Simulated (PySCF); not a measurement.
hydrogen selenide (H2Se), SMILES [SeH2]. Heavy atoms are numbered as in [SeH2:1]. Hydrogens are named by the atom that carries them.

The structure is a stationary point at ωB97X-D3(BJ)/def2-TZVPD.

Calculation: r2SCAN/def2-TZVPD (PySCF).

ESP charges are fitted to the potential on shells at 1.4 to 2.0 van der Waals radii. Atomic charges (e), one atom of each kind:

```tsv
atom	meta-Löwdin	IAO	ESP fit
Se1 (SeH2)	-0.16	-0.14	-0.23
H on Se1	0.08	0.07	0.12
```
